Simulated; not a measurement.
The same molecule with X = O, S, Se, Te. PBE0-D4/def2-TZVP geometries, multiplicity 1.

Elements past krypton have def2 core potentials. Scalar relativity is left out up to krypton.

| X | molecule | mean X–C bond length / Å | mean X–Si bond length / Å | HOMO energy (PBE0/def2-TZVPP) / eV | HOMO–LUMO gap (PBE0/def2-TZVPP) / eV | HOMO–LUMO gap (PBE/def2-TZVPP) / eV |
| --- | --- | --- | --- | --- | --- | --- |
| S | `C1[SiH2][SiH2]S1` | 1.842 | 2.160 | -6.88 | 6.29 | 4.28 |
| Se | `C1[SiH2][SiH2][Se]1` | 1.986 | 2.304 | -6.61 | 5.81 | 3.89 |
| Te | `C1[SiH2][SiH2][Te]1` | 2.179 | 2.515 | -6.21 | 4.93 | 3.15 |

(1) Give the row for X = O, `C1O[SiH2][SiH2]1`. (Best estimate.)

Results:

(1) The program gave:
```csv
X,molecule,mean X–C bond length / Å,mean X–Si bond length / Å,HOMO energy (PBE0/def2-TZVPP) / eV,HOMO–LUMO gap (PBE0/def2-TZVPP) / eV,HOMO–LUMO gap (PBE/def2-TZVPP) / eV
O,`C1O[SiH2][SiH2]1`,1.445,1.673,-7.71,7.31,5.28
```

From O to Te the mean X–C bond length rises at each step, by 0.734 Å in all; the mean X–Si bond length rises at each step, by 0.842 Å in all; the HOMO energy (PBE0/def2-TZVPP) rises at each step, by 1.50 eV in all; the HOMO–LUMO gap (PBE0/def2-TZVPP) falls at each step, by 2.38 eV in all; the HOMO–LUMO gap (PBE/def2-TZVPP) falls at each step, by 2.13 eV in all. Bonds lengthen as the atom grows down the group.

Spin–orbit coupling is left out; it splits and shifts lone-pair levels of the heavy atoms by tenths of an eV.

Positive LUMOs are unbound, so they and the gaps depend on the basis.

Wall-clock times of runs on species here (10 atoms): PBE0-D4/def2-TZVPP single point (4 runs), 2 to 7 s each on 2 to 4 threads; PBE0-D4/def2-TZVP relaxation (4 runs), 14 to 95 s each on 2 to 4 threads; PBE0-D4/def2-TZVP vibrational analysis (2 runs), 79 s to 3.1 min each on 2 threads. They ran on various AMD EPYC and Arm Neoverse processors. The hosts were shared, so the times are rough. The program was a development build.
